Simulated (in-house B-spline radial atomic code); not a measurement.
Whole-atom quantities along the 48-electron series, configuration [Kr] 4d10 4f2. Breit and QED terms are first order and not part of the total energy; the density at the nucleus is averaged over the nuclear charge. Computed with a radial B-spline atomic code at the basis-set limit: Dirac-Hartree-Fock, average of the configuration, finite nuclei.

| ion | Z | E/Z² (Eh) | Σ<r²> (bohr²) | n(0)/Z³ (bohr⁻³) | Lamb diamagnetic shielding (ppm) | repulsion over attraction | Breit energy (eV) | self-energy (eV) | vacuum polarisation (eV) | Dirac less non-relativistic energy (Eh) |
| --- | --- | --- | --- | --- | --- | --- | --- | --- | --- | --- |
| Pb34+ | 82 | -3.0184 | 3.906 | 4.4695 | 10603.9 | 0.10199 | 653.46 | 570.57 | -115.52 | -1389.83 |
| Bi35+ | 83 | -3.0336 | 3.762 | 4.6651 | 10799.3 | 0.10068 | 681.73 | 599.2 | -123.13 | -1469.91 |
| Po36+ | 84 | -3.0488 | 3.6256 | 4.8628 | 10997.3 | 0.099387 | 710.9 | 629.08 | -131.21 | -1553.77 |
| At37+ | 85 | -3.064 | 3.4964 | 5.0993 | 11198.4 | 0.098109 | 741.03 | 660.28 | -139.85 | -1641.73 |
| Rn38+ | 86 | -3.0792 | 3.3737 | 5.2703 | 11401.9 | 0.096852 | 772.08 | 692.81 | -148.87 | -1733.41 |
| Fr39+ | 87 | ? | ? | ? | ? | ? | ? | ? | ? | ? |
| Ra40+ | 88 | ? | ? | ? | ? | ? | ? | ? | ? | ? |
| Ac41+ | 89 | ? | ? | ? | ? | ? | ? | ? | ? | ? |
| Th42+ | 90 | -3.1404 | 2.9408 | 6.3123 | 12250 | 0.091955 | 906.59 | 838.11 | -191.56 | -2146.14 |
| Pa43+ | 91 | -3.1558 | 2.8451 | 6.6813 | 12471.6 | 0.090759 | 942.96 | 878.61 | -204.18 | -2261.93 |
| U44+ | 92 | -3.1713 | 2.7539 | 6.9123 | 12695.5 | 0.089588 | 980.37 | 920.91 | -217.18 | -2382 |

Fill in the row of Fr39+.

E/Z² (Eh): -3.0944; Σ<r²> (bohr²): 3.2572; n(0)/Z³ (bohr⁻³): 5.5187; Lamb diamagnetic shielding (ppm): 11608.9; repulsion over attraction: 0.095605; Breit energy (eV): 804.16; self-energy (eV): 726.8; vacuum polarisation (eV): -158.59; Dirac less non-relativistic energy (Eh): -1829.73.

Fill in the row of Ra40+.

E/Z² (Eh): -3.1097; Σ<r²> (bohr²): 3.1465; n(0)/Z³ (bohr⁻³): 5.7707; Lamb diamagnetic shielding (ppm): 11819.2; repulsion over attraction: 0.094374; Breit energy (eV): 837.25; self-energy (eV): 762.29; vacuum polarisation (eV): -168.92; Dirac less non-relativistic energy (Eh): -1930.49.

Fill in the row of Ac41+.

E/Z² (Eh): -3.125; Σ<r²> (bohr²): 3.0411; n(0)/Z³ (bohr⁻³): 6.0803; Lamb diamagnetic shielding (ppm): 12033.2; repulsion over attraction: 0.093154; Breit energy (eV): 871.41; self-energy (eV): 799.39; vacuum polarisation (eV): -180; Dirac less non-relativistic energy (Eh): -2036.16.

With what power of Z does the column «Breit energy (eV)» change over this range?

A fit of the logarithm of its size against log Z from Z = 82 to 92 has slope 3.52.

Cost: 22 timed runs behind this needed 0.05 to 1.6 s of wall time each (median 0.33 s), on one thread (processor not recorded).
